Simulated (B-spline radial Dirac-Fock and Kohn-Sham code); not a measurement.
# Two-hole binding energies of Md⁴⁴⁺

System: the Md⁴⁴⁺ ion, [Kr] 4d10 4f11.

Input file task.json (cfg lists n, l and occupation; rrms is the nuclear radius in fm):

```json
{"items": [{
  "Z": 101,
  "q": 44,
  "cfg": [[1, 0, 2], [2, 0, 2], [2, 1, 6], [3, 0, 2], [3, 1, 6], [3, 2, 10], [4, 0, 2], [4, 1, 6], [4, 2, 10], [4, 3, 11]],
  "A": 258,
  "rrms": 5.8921,
  "do": ["binding", "quiet", "double"]
}]}
```

Command: `python xray_run.py task.json out`

Method: ΔSCF Dirac-Fock with Breit, self-energy and vacuum polarisation, finite nucleus, configuration average. Computed with a radial finite-basis atomic code. U is the two-hole binding energy less the two single-hole energies, the effective repulsion of the holes after relaxation. Each two-hole energy is an average over J within one jj subconfiguration.

```tsv
holes	E(a) (eV)	E(b) (eV)	E(ab) (eV)	U (eV)
1s⁻¹ 2p3/2⁻¹	147332.1	23138.9	171026.7	555.7
1s⁻¹ 3p1/2⁻¹	147332.1	8753.2	156366.3	281.0
2s⁻¹ 2p1/2⁻¹	30181.4	29227.4	59831.7	422.9
2p1/2⁻¹ 2p3/2⁻¹	29227.4	23138.9	52804.0	437.7
2p1/2⁻¹ 3s⁻¹	29227.4	9186.2	38618.2	204.6
2s⁻¹ 3p3/2⁻¹	30181.4	7294.6	37660.6	184.6
2s⁻¹ 3d5/2⁻¹	30181.4	6359.3	36735.2	194.4
2p3/2⁻¹ 3d5/2⁻¹	23138.9	6359.3	29689.6	191.5
3p1/2⁻¹ 3p3/2⁻¹	8753.2	7294.6	16193.1	145.3
3d3/2⁻²	6635.1	6635.1	13432.0	161.8
3d3/2⁻¹ 3d5/2⁻¹	6635.1	6359.3	13154.1	159.7
4d3/2⁻²	2722.2	2722.2	?	?
4d3/2⁻¹ 4d5/2⁻¹	2722.2	2644.9	5441.9	74.8
4d5/2⁻²	2644.9	2644.9	5363.2	73.4
```

Q: Give the missing two-hole energy and U.

A: E(ab) = 5519.5 eV and U = 75.0 eV.
